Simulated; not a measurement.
Bk I, 97 electrons, occupied as [Rn] 5f9 7s2.

Calculated with a radial shooting solver on a logarithmic mesh with Libxc functionals: scalar-relativistic Kohn-Sham, LDA (Slater exchange, Perdew-Wang correlation), spin-polarised, spherical densities, finite nucleus; open shells are filled with parallel spins first (spin-orbit coupling, left out, can overturn this in heavy ions); Fermi nuclear charge, rms radius 5.82 fm (estimated from 0.836 A^(1/3) + 0.57 fm); hard spherical wall at 3 bohr.

Energy parts (eV):
part                       energy
total                  -871549.87
kinetic                1048338.58
electron-nucleus      -2230560.78
Hartree                 324442.59
exchange-correlation    -13770.27

Orbitals (lengths in bohr, moments of r in powers of bohr; <r^-3> diverges for s and p1/2; r(90%) holds 90 % of the orbital's charge):
| orbital | occ. | eigenvalue (eV) | <1/r> | <r^-3> | <r^4> | r(90%) |
|---|---|---|---|---|---|---|
| 1s down | 1 | -131937.3 | 135.1 | - | 1.474e-07 | 0.0235 |
| 1s up | 1 | -131937.3 | 135.1 | - | 1.474e-07 | 0.0235 |
| 2s up | 1 | -25165.26 | 31.90 | - | 0.00001964 | 0.0828 |
| 2s down | 1 | -25165.23 | 31.90 | - | 0.00001964 | 0.0828 |
| 2p up | 3 | -20511.40 | 25.85 | 59640 | 0.00001888 | 0.0819 |
| 2p down | 3 | -20511.37 | 25.85 | 59640 | 0.00001888 | 0.0819 |
| 3s up | 1 | -6442.533 | 11.70 | - | 0.0006908 | 0.201 |
| 3s down | 1 | -6441.970 | 11.70 | - | 0.0006907 | 0.201 |
| 3p up | 3 | -5166.401 | 10.02 | 14770 | 0.0008579 | 0.213 |
| 3p down | 3 | -5165.814 | 10.02 | 14770 | 0.0008579 | 0.213 |
| 3d up | 5 | -4143.889 | 9.235 | 1561 | 0.0006670 | 0.200 |
| 3d down | 5 | -4143.412 | 9.235 | 1561 | 0.0006669 | 0.200 |
| 4s up | 1 | -1672.264 | 5.127 | - | 0.01359 | 0.420 |
| 4s down | 1 | -1671.847 | 5.126 | - | 0.01359 | 0.420 |
| 4p up | 3 | -1256.127 | 4.445 | 3995 | 0.01939 | 0.460 |
| 4p down | 3 | -1255.741 | 4.445 | 3995 | 0.01938 | 0.460 |
| 4d up | 5 | -867.4500 | 4.014 | 388.8 | 0.02398 | 0.487 |
| 4d down | 5 | -867.0249 | 4.014 | 388.8 | 0.02395 | 0.487 |
| 4f up | 7 | -466.6574 | 3.676 | 88.83 | 0.02538 | 0.495 |
| 4f down | 7 | -466.0640 | 3.676 | 88.84 | 0.02531 | 0.495 |
| 5s up | 1 | -362.4548 | 2.354 | - | 0.2294 | 0.849 |
| 5s down | 1 | -360.6326 | 2.359 | - | 0.2281 | 0.847 |
| 5p up | 3 | -230.4095 | 2.011 | 1003 | 0.3876 | 0.969 |
| 5p down | 3 | -228.1400 | 2.015 | 1009 | 0.3852 | 0.967 |
| 5d up | 5 | -100.1767 | 1.675 | 80.39 | 0.7827 | 1.16 |
| 5d down | 5 | -97.5423 | 1.679 | 80.91 | 0.7803 | 1.16 |
| 6s up | 1 | -36.4936 | 0.9835 | - | 5.392 | 1.90 |
| 6s down | 1 | -34.0863 | 0.9764 | - | 5.519 | 1.91 |
| 6p up | 3 | -5.8353 | 0.8037 | 162.3 | 9.567 | 2.19 |
| 6p down | 3 | -3.9522 | 0.7959 | 157.6 | 9.785 | 2.20 |
| 5f up | 7 | 15.9334 | 1.109 | 8.751 | 4.327 | 1.86 |
| 5f down | 2 | 18.5058 | 1.100 | 8.626 | 4.524 | 1.88 |
| 6d up | 0 | 26.1062 | 0.6875 | 13.58 | 15.13 | 2.40 |
| 6d down | 0 | 27.4647 | 0.6820 | 13.24 | 15.36 | 2.41 |
| 7s up | 1 | 41.4885 | 0.7302 | - | 20.18 | 2.54 |
| 7s down | 1 | 42.7320 | 0.7318 | - | 20.22 | 2.55 |
| 6f up | 0 | 65.9952 | 0.7847 | 5.894 | 18.66 | 2.52 |
| 7p up | 0 | 66.9683 | 0.7700 | 202.0 | 20.32 | 2.58 |
| 6f down | 0 | 67.2585 | 0.7918 | 6.028 | 18.65 | 2.53 |
| 7p down | 0 | 68.3318 | 0.7721 | 202.6 | 20.26 | 2.58 |

The highest occupied level is 7s down at 42.732 eV. The configuration is held as typed, so some empty levels lie below it. The pressure on the wall is 1680 GPa. Summed over all electrons, <r^2> = 58.27 bohr^2, which gives a Langevin (diamagnetic) susceptibility term of -46.2 x 10^-6 cm^3/mol. The density falls to 0.001 e/bohr^3 at r = 2.91 bohr. The electron density at the nucleus is 1.05e+07 e/bohr^3 (large components only). The spin density at the nucleus is -26.66 e/bohr^3 (1s 0.05, 2s -3.29, 3s -14.16, 4s 10.29, 5s -55.25, 6s 43.45, 7s -7.73). Spin moment in Bohr magnetons: 5.

The calculation behind this needed 0.31 s on one thread (processor not recorded).
